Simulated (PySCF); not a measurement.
Input for PySCF:
```python
from pyscf import gto, scf, dft, tdscf

mol = gto.Mole()
mol.atom = '''
    Ge   -0.000000   -0.000000   -0.315157
    O     0.000000    0.000000    1.260628
'''
mol.basis = '6-31g*'
mol.charge = 0
mol.spin = 0
mol.verbose = 3
mol.build()

mf = dft.RKS(mol)
mf.xc = 'm062x'
mf.kernel()
td = mf.TDA()
td.nstates = 5
td.kernel()
td.analyze()
```

Question: Give the total energy at the level M062X/6-31G*, TDA (PySCF).

Answer: -2151.8970 Eh

Question: What lowest excitation energy found does M062X/6-31G*, TDA give?

Answer: 5.10 eV

Question: Predict the excitation energies found from M062X/6-31G*, TDA.

Answer: 5.10, 5.26, 5.26, 5.51, 5.51 eV

Question: Give the nuclear repulsion energy at the level M062X/6-31G*, TDA.

Answer: 85.9694 Eh
